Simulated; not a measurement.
Species: Bk3+. Configuration: [Rn] 5f8 (the NIST ground configuration). Method: Dirac Kohn-Sham, PBEsol, spin-unpolarised, spherical densities, finite nucleus; open shells are shared between the two j in proportion to 2j + 1; Fermi nuclear charge, rms radius 5.82 fm (estimated from 0.836 A^(1/3) + 0.57 fm); computed with a radial shooting solver on a logarithmic mesh with Libxc functionals.

Unscreened Slater integrals over Kohn-Sham orbitals (cm^-1). Large and small components are both included.

\begin{tabular}{lr}
integral & value \\ \hline
F0(5f7/2,5f7/2) & 169710 \\
F2(5f7/2,5f7/2) & 83861 \\
F4(5f7/2,5f7/2) & 54570 \\
F6(5f7/2,5f7/2) & 39994 \\
F0(5f7/2,5f5/2) & 171970 \\
F2(5f7/2,5f5/2) & 85029 \\
F4(5f7/2,5f5/2) & 55363 \\
G2(5f7/2,5f5/2) & 84907 \\
G4(5f7/2,5f5/2) & 55298 \\
G6(5f7/2,5f5/2) & 40544 \\
F0(5f7/2,6p3/2) & 132690 \\
F2(5f7/2,6p3/2) & 57830 \\
G2(5f7/2,6p3/2) & 37092 \\
G4(5f7/2,6p3/2) & 27519 \\
F0(5f7/2,6p1/2) & 147330 \\
G4(5f7/2,6p1/2) & 37239 \\
F0(5f5/2,5f5/2) & 174310 \\
F2(5f5/2,5f5/2) & 86309 \\
F4(5f5/2,5f5/2) & 56246 \\
F0(5f5/2,6p3/2) & 133640 \\
F2(5f5/2,6p3/2) & 57295 \\
G2(5f5/2,6p3/2) & 35554 \\
G4(5f5/2,6p3/2) & 26559 \\
F0(5f5/2,6p1/2) & 148650 \\
G2(5f5/2,6p1/2) & 50166 \\
F0(6p3/2,6p3/2) & 116920 \\
F2(6p3/2,6p3/2) & 64170 \\
F0(6p3/2,6p1/2) & 124840 \\
G2(6p3/2,6p1/2) & 63464 \\
F0(6p1/2,6p1/2) & 135530 \\
\end{tabular}

Cost: the calculation behind this took 0.15 s (wall time) on one thread (processor not recorded).
